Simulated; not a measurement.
Kinetic energies: the exact non-interacting value of the Kohn-Sham orbitals and orbital-free approximations, as 100 (|E| - |E exact|)/|E exact|, negative where the magnitude is too small. Species: Bi4+ [Xe] 4f14 5d10 6s1; Mg+ [Ne] 3s1; Re [Xe] 4f14 5d5 6s2. Method: non-relativistic Kohn-Sham, LDA (Slater exchange, Perdew-Wang correlation), spin-polarised, spherical densities, point nucleus; computed with a radial shooting solver on a logarithmic mesh with Libxc functionals. Every spin shell is full or empty, so the densities are truly spherical. Functionals are evaluated on that one density, not self-consistently.

| functional | Bi4+ | Mg+ | Re |
|---|---|---|---|
| exact (hartree) | 20080.9 | 198.278 | 15774.7 |
| Thomas-Fermi | -4.56 | -7.95 | -4.75 |
| von Weizsacker | -65.05 | -33.78 | -63.82 |
| TF + vW | +30.39 | +58.27 | +31.43 |
| TF + vW/9 | -0.67 | -0.59 | -0.73 |
| LC94 | +0.03 | +0.04 | -0.02 |
| APBEK | +0.05 | +0.18 | +0.01 |
| revAPBEK | +0.18 | +0.60 | +0.15 |
| Perdew 92 | -0.66 | -0.57 | -0.72 |
| Thakkar | -0.79 | -0.07 | -0.80 |
| Pearson | -0.82 | -2.01 | -0.89 |
| LKT | +15.69 | +34.06 | +16.26 |
| PG1 | +12.23 | +27.83 | +12.68 |
| DePristo-Kress | -0.19 | -0.09 | -0.23 |
| Ernzerhof | -0.47 | +0.20 | -0.51 |

Cost: 3 timed runs behind this took 0.17 to 0.44 s of wall time each, on one thread (processor not recorded).
